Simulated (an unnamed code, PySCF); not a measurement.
Gas-phase reaction (SMILES): CC(C)CCO -> C[C](C)CCO + H atom; the C-H bond at the site shown breaks (other sites are not compared here).

Structures are relaxed separately at B3LYP-D3(BJ)/def2-TZVP in the unnamed code, one conformer each, not searched for the lowest. Valence correlation only, unless marked. Open shells are spin-unrestricted. Spin-orbit coupling is left out. Non-relativistic. CBS marks a two-point X^-3 extrapolation of the correlation energy; Hartree-Fock from the larger set. The bracket is a focal-point correction in the basis named. Thermal terms are rigid-rotor harmonic-oscillator values from B3LYP-D3(BJ) frequencies (unnamed code or PySCF) at 298.15 K and 1 atm. 1 Eh = 627.5095 kcal/mol. Atoms have translation alone.

| species | E, RI-MP2/CBS(cc-pVTZ,cc-pVQZ)+[CCSD(T)-MP2]/cc-pVTZ (unnamed code) (Eh) | E, wB97X-V/def2-TZVPD (unnamed code) (Eh) | H - E (Eh) |
|---|---|---|---|
| CC(C)CCO | -272.66130 | -273.00600 | 0.17381 |
| C[C](C)CCO | -271.99422 | -272.34270 | 0.15960 |
| H atom | -0.49995 | -0.50049 | 0.00236 |

Work out ΔE and ΔH at 298.15 K at the first level, then ΔH at the second.


1. ΔE = [(-271.99422) + (-0.49995)] - [(-272.66130)] = 0.16713 Eh = 104.9 kcal/mol at RI-MP2/CBS(cc-pVTZ,cc-pVQZ)+[CCSD(T)-MP2]/cc-pVTZ.
2. The terms H - E add up to -0.01185 Eh, so ΔH = (0.16713 + (-0.01185))×627.5095 = 97.4 kcal/mol.
3. At wB97X-V/def2-TZVPD the same steps give ΔE = 102.2 and ΔH = 94.7 kcal/mol, a shift of -2.7 from the first level.
4. These values are not checked against measurement here, since the tables used lack a sound gas-phase enthalpy of formation for at least one species.
